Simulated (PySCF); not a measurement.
Calculated NMR data

Fast rotation and ring inversion assumed for equivalent nuclei, gas phase, non-relativistic, one conformer. Geometry from GFN2-xTB; shieldings: GIAO PBE0/pcSseg-1; PySCF 2.14.0 with density-fitted response routines.

δ = σ(ref) − σ, references computed at the same level: TMS for 1H (σref 31.72), 13C (σref 186.93). Where no couplings were computed, multiplicities follow the n + 1 count of equivalent neighbours, and m marks all less simple cases (inequivalent or close neighbours, rings, F or P nearby). Shifts are as computed. Against solution values, carbons near 30 ppm lie about +3 ppm off and those near 130 ppm about +5 ppm. Of 1309 compounds with measured shifts, 239 miss one by over three times the rms of a fit or turn the order of signals round; such compounds aren't used in these exercises. OH and NH positions are gas-phase values without hydrogen bonding to other molecules.

**1.** `O=C(C[SiH2]O)N([SiH3])[SiH3]`, C₂H₁₁NO₂Si₃. 1H NMR (400 MHz, computed): δ 5.06 (t, 2H), 4.65 (s, 6H), 2.59 (br s, 1H), 1.94 (t, 2H). 13C{1H} NMR (computed): δ 192.2, 24.2.

**2.** SMILES [SiH3][SiH2][Si@@H](C(=C)C)Cl, C₃H₁₁ClSi₃. 1H NMR (400 MHz, computed): δ 6.25 (br s, 1H), 5.90 (br s, 1H), 5.65 (m, 1H), 3.60 (m, 3H), 3.52 (m, 1H), 3.35 (m, 1H), 2.00 (s, 3H). 13C{1H} NMR (computed): δ 150.5 (C), 136.3 (CH2), 24.3 (CH3).

Of two timed runs behind this (PBE0/pcSseg-1 NMR shielding; inputs of 18 to 19 atoms), the shorter took 46 s of wall time and the longer 85 s, on one thread of Arm Neoverse N1 or Arm Neoverse V1. The hosts were shared, so the times are rough.
